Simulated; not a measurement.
`C[CH2][Al]([OH])[Cl]` + CH₃OH → `O[CH2][Al]([OH])[Cl]` + `CC`  (formal exchange of groups at the Al–C bond)

Program: an electronic-structure code. Geometries: PBE0-D4/def2-TZVP. ΔE: electronic, gas phase. CCSD(T)/CBS adds triple-zeta CCSD(T) − MP2 to the extrapolated MP2 energy (def2 sets, frozen cores). This one scheme is used for every species. Functionals use def2-TZVPP. B3LYP here is the variant with VWN-RPA as its local correlation; programs differ in this. One conformer a species, not always the lowest.

Question: Is it downhill or uphill in electronic energy at CCSD(T)/CBS, and by how much? (Estimate.)

Answer: the program gave: Uphill: ΔE = +0.13 eV.

Question: What do these levels give: PBE-D4, B3LYP-D4, ωB97M-V, B2PLYP, PBE, HF/def2-TZVPP, MP2/def2-TZVPP, CCSD(T)/def2-TZVPP, HF/def2-QZVPP, MP2/def2-QZVPP, SCS-MP2/def2-QZVPP, MP2/CBS(def2)? (An estimate is asked.)

Answer: the program gave: PBE-D4 0.07, B3LYP-D4 0.09, ωB97M-V 0.11, B2PLYP 0.10, PBE 0.06, HF/def2-TZVPP 0.15, MP2/def2-TZVPP 0.15, CCSD(T)/def2-TZVPP 0.13, HF/def2-QZVPP 0.15, MP2/def2-QZVPP 0.15, SCS-MP2/def2-QZVPP 0.14, MP2/CBS(def2) 0.15 eV.

Largest T1 diagnostic among the species: 0.011.

From PBE to PBE0 (25 % exact exchange), in def2-TZVPP and without D4, ΔE moves by +0.03 eV.

Wall-clock times of runs on species here (6 to 11 atoms): PBE0-D4/def2-TZVPP single point (4 runs), 0.65 to 3 s each on 2 to 4 threads; CCSD(T)/def2-QZVPP single point (2 runs), 87 s to 4.8 min each on 2 threads. They ran on Arm Neoverse V2 or Intel Xeon Platinum 8488C (where recorded). Some hosts were shared, so the times are rough. The program was a development build.
